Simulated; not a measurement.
Basis-set extrapolation for `BCOC(F)F` (PBE0-D4/def2-TZVP geometry, frozen core). Multiplicity 1, RHF reference.

|  | def2-TZVPP | def2-QZVPP |
| --- | --- | --- |
| HF | -377.206846 | -377.223665 |
| MP2 correlation | -1.161219 | -1.256822 |
| CCSD(T) correlation | -1.234681 | not run |

Energies in hartree. Use E(X) = E(∞) + A·exp(−7.88·√X) for Hartree–Fock and E(X) = E(∞) + B·X^(−2.97) for correlation, with X = 3 and 4, and add CCSD(T) minus MP2 of the smaller set to the MP2 limit.

What is the CCSD(T) energy at the basis-set limit?

HF limit: -377.223665 + (-0.016819) × 0.13774 = -377.22598. MP2 limit: -1.256822 + (-0.095603) × 0.74074 = -1.32764. Higher-order term: -1.234681 − (-1.161219) = -0.07346. Total: -378.62708 hartree, 116.4 kcal/mol below CCSD(T)/def2-TZVPP.

Wall-clock times of runs on this molecule (11 atoms): PBE0-D4/def2-TZVPP single point, 2.2 s; CCSD(T)/def2-TZVPP single point, 3.4 min. They ran on 4 threads of Arm Neoverse V2. The hosts were shared, and the program was a development build.
